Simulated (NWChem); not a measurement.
```json
[
 {"": "A", "SMILES": "[GeH3][SnH3]", "formula": "SnGeH6", "geometry optimised at": "PBE0/def2-SVP"},
 {"": "B", "SMILES": "[O]=[Zr]=[O]", "formula": "ZrO2", "geometry optimised at": "PBE0/def2-SVP"},
 {"": "C", "SMILES": "[Hf](=[O])=[O]", "formula": "HfO2", "geometry optimised at": "PBE0/def2-SVP"},
 {"": "D", "SMILES": "O=[Si]=O", "formula": "SiO2", "geometry optimised at": "PBE0/def2-SVP"}
]
```

Rank by lowest singlet excitation energy, lowest first, as NWChem gives it at CAM-B3LYP/def2-SVPD, TDA; def2 core potentials past Kr.

C (1.98 eV), B (2.63 eV), D (4.54 eV), A (6.94 eV)
